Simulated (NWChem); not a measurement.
|  | SMILES | formula | geometry optimised at |
|---|---|---|---|
| A | [Cl][Al]([NH2])[NH2] | AlN2H4Cl | PBE0/def2-SVP |
| B | [F][Zn][O]C | CH3FOZn | PBE0/def2-SVP |
| C | [F][Ta]([F])([F])([F])[F] | TaF5 | PBE0/def2-SVP |
| D | [Te](OC)F | CH3FOTe | PBE0/def2-SVP |

Question: Rank by lowest singlet excitation energy, lowest first, as NWChem gives it at B3LYP/def2-SVPD, TDA; def2 core potentials past Kr. Flexible species stand in one conformer each, which need not be the lowest.

Answer: D (2.56 eV), B (4.57 eV), A (5.28 eV), C (7.48 eV)
